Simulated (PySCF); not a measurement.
CH6O3SSn, singlet, at a GFN2-xTB geometry (such geometries of metal compounds can be far from the true shape) (all electrons, no relativity); CASSCF(8,7)/STO-3G run with PySCF.

This input is right and runs as meant.

PySCF was given this input:
```python
from pyscf import gto, scf, mcscf
import numpy

mol = gto.M(
    atom='''
C     2.74314592   -0.72715671   -0.10637092
S     1.79889632    0.78024121    0.26452896
Sn   -0.44106278    0.03010251    0.00146244
O    -1.16447932   -1.05444484    1.45164955
O    -1.79838415    1.42525920   -0.22359817
O    -0.45999456   -1.15463129   -1.55767109
H     2.56161612   -1.47784305    0.65427708
H     3.78410465   -0.42088942   -0.08776783
H     2.48027394   -1.09802780   -1.08985617
H    -1.79663627   -0.58886767    2.00054418
H    -1.65615716    2.01799229   -0.96169145
H    -1.17841444   -1.78787327   -1.54590789
''',
    basis='sto-3g',
    verbose=4,
)

mf = scf.RHF(mol)
mf.kernel()
mc = mcscf.CASSCF(mf, 7, 8)
mc.fix_spin_(ss=0.0)
mc.kernel()
occ = numpy.linalg.eigvalsh(mc.fcisolver.make_rdm1(mc.ci, mc.ncas, mc.nelecas))[::-1]
ss = mc.fcisolver.spin_square(mc.ci, mc.ncas, mc.nelecas)[0]
print('natural occupations', occ.round(4), ' <S^2>', round(ss, 4))
```

It converges to -6619.00109 Eh.

Edit:
```diff
 mf.kernel()
-mc = mcscf.CASSCF(mf, 7, 8)
+mc = mcscf.CASSCF(mf, 8, 7)
 mc.fix_spin_(ss=0.0)
```

Task: Predict the outcome of the edited job.

Result: The numbers of orbitals and electrons are swapped; PySCF takes orbitals first. The run stops with an error: `AssertionError`.

Edit:
```diff
 mc.fix_spin_(ss=0.0)
+mc.max_cycle_macro = 1
 mc.kernel()
```

Task: What happens when this is run?

Result: max_cycle_macro is too small. The run doesn't converge: `1-step CASSCF not converged,   1 macro ( 21 JK   4 micro) steps`.

Edit:
```diff
 mf.kernel()
-mc = mcscf.CASSCF(mf, 7, 8)
+mc = mcscf.CASSCF(mf, 7, 9)
 mc.fix_spin_(ss=0.0)
```

Task: Predict the outcome of the edited job.

Result: The active electrons leave an odd number for the core. The run stops with an error: `AssertionError`.
